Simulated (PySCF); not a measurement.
A structure optimised at PBE-D3(BJ)/def2-SVP, used in a PySCF frequency run:

```
C
C 1 1.3688
O 2 1.4034 1 98.16
C 2 1.4123 1 138.14 3 180.00
C 4 1.2270 3 152.78 2 180.00
H 5 1.0811 3 161.55 2 180.00
C 3 1.4710 2 86.44 1 0.00
H 7 1.1113 3 110.61 2 118.87
H 7 1.1113 8 110.10 3 -122.55
C 1 1.4804 2 137.57 3 180.00
H 10 1.1076 1 110.44 2 0.00
H 10 1.1123 11 107.76 1 -122.68
H 10 1.1123 11 107.76 12 -114.65
```
Charge 0, spin multiplicity 1.

Task: Write its SMILES, formula and point group.

Result: C#CC1=C(C)CO1, C₆H₆O, Cs

Task: What are its rotational constants (standard atomic weights)?

Result: 4.3763, 2.1906, 1.4880 GHz
